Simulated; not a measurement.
Stepwise reaction of `CO[SiH](Cl)Cl` with ammonia, as a gas-phase model of exchange steps in deposition or etching. ΔE in kJ/mol.

Program: an electronic-structure code. Geometries: PBE0-D4/def2-TZVP. ΔE: electronic, gas phase. CCSD(T)/CBS is the MP2 limit (def2-TZVPP, def2-QZVPP) plus CCSD(T) − MP2 in def2-TZVPP, frozen cores. This one scheme is used for every species. DFT in def2-TZVPP. B3LYP here is the variant with VWN-RPA as its local correlation; programs differ in this. One conformer a species, not always the lowest.

```tsv
step	reaction	PBE-D4	B3LYP-D4	ωB97M-V	CCSD(T)/CBS
2	`CO[SiH](N)Cl` + NH₃ → `CO[SiH](N)N` + HCl	46.5	42.6	43.7	42.8
```

Give the row of step 1, `CO[SiH](Cl)Cl` + NH₃ → `CO[SiH](N)Cl` + HCl. (Best estimate.)

The calculation gave: 
```csv
step,reaction,PBE-D4,B3LYP-D4,ωB97M-V,CCSD(T)/CBS
1,`CO[SiH](Cl)Cl` + NH₃ → `CO[SiH](N)Cl` + HCl,44.1,40.0,39.9,40.3
```

By hand: ΔE of the 2 steps together at CCSD(T)/CBS.

(40.3) + (42.8) = 83.1 kJ/mol, or 41.5 kJ/mol a step.

In ΔE the steps differ by no more than 2.5 kJ/mol. All are uphill at CCSD(T)/CBS. PBE-D4 differs from CCSD(T)/CBS by 3.7 to 3.8 kJ/mol a step. Isolated molecules leave out the surface, adducts and barriers. Largest T1 diagnostic: 0.010.

Wall-clock times of runs on species here: PBE0-D4/def2-TZVP vibrational analysis (4 runs), 1.5 s to 2.7 min each. They ran on 2 to 4 threads of AMD EPYC 7R13 or Arm Neoverse V1 (where recorded). Some shared hosts; development build.
